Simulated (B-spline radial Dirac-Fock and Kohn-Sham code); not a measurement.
What relativity does to the binding energies of Fm⁸⁴⁺

System: fermium as Fm⁸⁴⁺ in the configuration [Ne] 3s2 3p4.

Both columns are ΔSCF binding energies of the configuration average from a radial finite-basis atomic code: non-relativistic Hartree-Fock with a point nucleus, and Dirac-Fock with a finite nucleus and the Coulomb interaction alone, averaged over the two j levels with weights 2j+1.

```
shell  Hartree-Fock (eV)  Dirac-Fock (eV)  shift (eV)  shift (%)
   1s           128064.0         151239.8   +23175.80     +18.10
   2s            28909.5          35713.1    +6803.60     +23.53
   3s            12048.3          14165.4    +2117.09     +17.57
   3p            11825.5          12773.7     +948.18      +8.02
```

Relativity binds 1s, 2s, 3s, 3p more strongly, among those listed most of all 2s in relative terms.

Values without a named source are computed, but for edge energies of neutral atoms, which are taken from tables.
